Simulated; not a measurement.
System: ammonium with 4 NH3, N₅H₁₆ (charge +1, singlet). It need not be the lowest isomer of its formula. 
Structure (B3LYP-D3(BJ)/def2-TZVP minimum search):
```xyz
21

N      0.0001    -0.0001    -0.0001
H     -1.0359    -0.0357    -0.1296
H      0.3428     0.9663    -0.1993
H      0.2370    -0.2576     0.9842
H      0.4563    -0.6734    -0.6556
N      0.9686     2.7311    -0.5629
H      0.7146     3.0471    -1.4943
H      0.5916     3.4159     0.0857
H      1.9799     2.8028    -0.5010
N     -2.9274    -0.1006    -0.3660
H     -3.4128     0.5769     0.2147
H     -3.2038     0.0917    -1.3243
H     -3.3153    -1.0098    -0.1320
N      0.6694    -0.7275     2.7815
H      1.6648    -0.6561     2.9709
H      0.2043    -0.1309     3.4594
H      0.4018    -1.6812     3.0065
N      1.2894    -1.9029    -1.8525
H      2.2801    -2.0184    -1.6602
H      0.8771    -2.8299    -1.8031
H      1.2173    -1.6076    -2.8218
```
Charge +1, spin multiplicity 1.

Parts of the frozen-core correlation energy in cc-pVDZ (hartree). Frozen orbitals: 5; correlated occupied orbitals by spin: 20 and 20; virtual: 125 and 125. Spin-orbit coupling is left out. Non-relativistic.

```
term                            value
-------------------------  ----------
reference (HF)             -281.44900
MP2 opposite-spin            -0.73296
MP2 same-spin                     [?]
CCSD correlation                  [?]
(T)                               [?]
T1 diagnostic                   0.007
largest doubles amplitude       0.027
```

### Question
What belongs in the gaps?

### Answer

- MP2 same-spin, value: -0.22043
- CCSD correlation, value: -1.03093
- (T), value: -0.02182
